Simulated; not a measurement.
Reactions of `P[SiH2][SeH]`.

Calculated with an electronic-structure code (gas phase, PBE0-D4/def2-TZVP geometries, no zero-point term in ΔE). CCSD(T)/CBS is the MP2 limit (def2-TZVPP, def2-QZVPP) plus CCSD(T) − MP2 in def2-TZVPP, frozen cores. This one scheme is used for every species. Functionals use def2-TZVPP. B3LYP here is the variant with VWN-RPA as its local correlation; programs differ in this. For Se outer-core shells are correlated without core-valence functions, which leaves a few kJ/mol of doubt a bond. Scalar relativity is left out up to krypton. One conformer a species, not always the lowest. Close contacts that the SMILES don't draw, and that count in the energies: Se···Al 2.74 Å in `[OH][Al]([F])[CH2][SeH]`.

| reaction | B3LYP-D4 (kcal/mol) | B2PLYP (kcal/mol) | ωB97X-V (kcal/mol) | CCSD(T)/CBS(def2) (kcal/mol) |
| --- | --- | --- | --- | --- |
| `P[SiH2][SeH]` + `N[SiH3]` → `[SiH3]N[SiH2][SeH]` + PH₃ | -10.9 | -10.7 | -10.5 | -10.6 |
| `P[SiH2][SeH]` + `N=C(O)O` → `OC(O)=NP` + `[SiH3][SeH]` | 8.2 | 7.8 | 7.9 | 9.2 |
| `P[SiH2][SeH]` + `[CH3][Al]([OH])[F]` → `[OH][Al]([F])[CH2][SeH]` + `[SiH3]P` | 26.0 | 25.9 | 25.6 | 25.9 |
| `P[SiH2][SeH]` + `[F][AlH][F]` → `[F][Al]([F])[SeH]` + `[SiH3]P` | -11.7 | -12.5 | -11.9 | -12.0 |

Largest T1 diagnostic: 0.014, for `OC(O)=NP`.

Wall times of runs on species here (4 to 11 atoms): PBE0-D4/def2-TZVPP single point (12 runs), 0.6 to 4.5 s each; PBE0-D4/def2-TZVP vibrational analysis (11 runs), 8.5 s to 3.4 min each. They ran on 2 to 4 threads of Arm Neoverse V1 or Arm Neoverse V2 (where recorded). Some hosts were shared with other jobs. The program was a development build.
